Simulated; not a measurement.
Reaction (hydrogenolysis of a Ge–O bond): `FC(F)(F)[O][GeH2][O]C(F)(F)F` + H₂ → `FC(F)(F)[O][GeH3]` + `OC(F)(F)F`

Computed with an electronic-structure code on PBE0-D4/def2-TZVP structures; ΔE is electronic, products minus reactants. CCSD(T)/CBS is the MP2 limit (def2-TZVPP, def2-QZVPP) plus CCSD(T) − MP2 in def2-TZVPP, frozen cores. This one scheme is used for every species. For Ge outer-core shells are correlated without core-valence functions, which leaves a few kJ/mol of doubt a bond. Scalar relativity is left out up to krypton. One conformer a species, not always the lowest.

```csv
species,MP2/def2-TZVPP energy (Eh)
`FC(F)(F)[O][GeH2][O]C(F)(F)F`,-2901.59231
H₂,-1.16460
`FC(F)(F)[O][GeH3]`,-2489.77439
`OC(F)(F)F`,-412.97378
```

Q: Work out ΔE.

A: ΔE = (-2489.77439) + (-412.97378) − (-2901.59231) − (-1.16460) = 0.00874 Eh = +22.9 kJ/mol. CCSD(T)/CBS gives +16.6 kJ/mol.

Largest T1 diagnostic among the species: 0.012.

At CCSD(T), def2-SVP lies −6.8 kJ/mol from the extrapolated value and def2-TZVPP +1.5 kJ/mol. From r2SCAN to r2SCAN0 (25 % exact exchange), in def2-TZVPP and without D4, ΔE moves by −4.9 kJ/mol.

Wall-clock times of runs on species here: PBE0-D4/def2-TZVP vibrational analysis (4 runs), 0.15 s to 3.1 min each. They ran on 2 to 4 threads of AMD EPYC 7R13 or Arm Neoverse V1 (where recorded), plus one NVIDIA H100 GPU for one of the runs. Some shared hosts and GPUs; development build.
